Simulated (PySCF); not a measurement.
A side-by-side comparison of computed properties.

First species: C6H9PSi.
Structure used (GFN2-xTB), in Å, numbered top down from 1:
```xyz
17
C6H9PSi angstrom
C      2.9866   -0.5889   -0.9015
C      2.3617   -0.1315    0.0185
P      1.6027    0.5233    1.4772
C      0.6038    1.8503    0.6136
C     -0.5742    1.1475    0.0124
C     -0.8330   -0.0879    0.4241
Si    -2.2666   -1.1621   -0.1382
C      0.1180   -0.6176    1.4622
H      3.4938   -0.9857   -1.7325
H      0.2741    2.5945    1.3484
H      1.2129    2.3704   -0.1296
H     -1.1794    1.6712   -0.7121
H     -3.0674   -0.4214   -1.1115
H     -3.0797   -1.5043    1.0331
H     -1.7366   -2.3920   -0.7328
H     -0.3566   -0.6102    2.4497
H      0.4329   -1.6436    1.2585
```

Second species: C5H11N.
SMILES: `NC[C@@H]1C[C@H]1C`

Levels: PBE0/def2-SVPD for HOMO energy, LUMO energy, HOMO–LUMO gap and static isotropic polarisability; TDDFT PBE0/def2-SVPD for lowest singlet excitation; TDA PBE0/def2-SVPD for lowest triplet excitation (Tamm–Dancoff). Geometries: GFN2-xTB. Each species is one conformer at its optimised geometry, gas phase, non-relativistic unless stated. Electronic properties by PySCF.

Dipoles, sizes and rotational constants follow the conformer. The torsions of the flexible species, by atom-mapped SMILES:
- `[CH3:1][C@@H:2]1[CH2:3][C@H:4]1[CH2:5][NH2:6]`: C3–C4–C5–N6 -89°, H–N6–C5–C4 59°, H–N6–C5–C4 178°

The conformers of `C#CP1CC=C([SiH3])C1` aren't listed.

Values for the first species:

* HOMO energy: -6.86 eV
* LUMO energy: -0.45 eV
* HOMO–LUMO gap: 6.41 eV
* Lowest singlet excitation: 5.09 eV
* Lowest triplet excitation (Tamm–Dancoff): 4.11 eV
* Static isotropic polarisability: 117.7 au

Q: Estimate the same properties for the second species, and the change in each.

A: 
```csv
property,first,second,second less first
HOMO energy,-6.86 eV,-6.81 eV,+0.05 eV
LUMO energy,-0.45 eV,0.86 eV,+1.31 eV
HOMO–LUMO gap,6.41 eV,7.67 eV,+1.26 eV
lowest singlet excitation,5.09 eV,6.30 eV,+1.21 eV
lowest triplet excitation (Tamm–Dancoff),4.11 eV,6.00 eV,+1.89 eV
static isotropic polarisability,117.7 au,68.5 au,-49.2 au
```

On the first: S1 lies 1.32 eV below the HOMO–LUMO gap; its leading configuration is HOMO→LUMO, weight 0.92. The polarisability is 17.44 Å³ as a volume (1 au = 0.148185 Å³), or 1.59 au for each of the 74 electrons.

On the second: The polarisability is 10.15 Å³ as a volume (1 au = 0.148185 Å³), or 1.43 au for each of the 48 electrons. The vertical singlet–triplet gap S1 − T1 is 0.30 eV (TDDFT singlet less Tamm–Dancoff triplet; S1: HOMO→LUMO, weight 0.81; T1: HOMO→LUMO, weight 0.73).

Of two timed runs behind this (TDDFT PBE0/def2-SVPD; inputs of 17 atoms), the shorter needed 31 s of wall time and the longer 2.5 min, on one thread (processor not recorded).
